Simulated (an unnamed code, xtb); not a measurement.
One start, two levels: C5H4O (intended: SMILES O=C1C=CC=C1), flat start with 0.12 A of noise.

```xyz
10

O      0.0051     2.1600    -1.8784
C      0.0136     0.7848    -0.6982
C     -1.0674     0.4490     0.1101
C     -0.7199    -0.7869     0.9966
C      0.7703    -0.8533     0.3640
C      1.0692     0.0331    -0.4458
H     -2.1139     1.0234     0.1852
H     -1.3258    -1.3594     1.6273
H      1.4479    -1.5324     0.8501
H      1.9210     0.0817    -1.1108
```
Charge 0, spin multiplicity 1.

With GFN2-xTB as run in xtb the first stationary point (minimum) lies 164.2 kcal/mol below the start; the intended bonds are there; point group C2v.

### Question
What does PBE0-D3(BJ)/def2-TZVP, restricted as run in the unnamed code give from the same start?

### Answer
The same connectivity: the first stationary point (minimum) lies 173.7 kcal/mol below the start; the intended bonds are there; point group C2v.
Bond lengths (Å): O1–C2 1.203, C2–C3 1.502, C2–C6 1.502, C3–C4 1.332, C3–H7 1.079, C4–C5 1.494, C4–H8 1.082, C5–C6 1.332, C5–H9 1.082, C6–H10 1.079; angles (°): O1–C2–C3 127.1, O1–C2–C6 127.1, C3–C2–C6 105.9, C2–C3–C4 107.2, C2–C3–H7 123.7, C4–C3–H7 129.1, C3–C4–C5 109.8, C3–C4–H8 126.8, C5–C4–H8 123.4, C4–C5–C6 109.8, C4–C5–H9 123.4, C6–C5–H9 126.8, C2–C6–C5 107.2, C2–C6–H10 123.7 (the first ones only).  Bonds are judged by distance (1.2 times the sum of covalent radii, 1.32 for bridging hydrogen, 1.5 where pieces are held stiffly; atoms across a flat four-ring of two O, N, S or halogen bridges, and doubly bridged s-block atoms, are not joined).
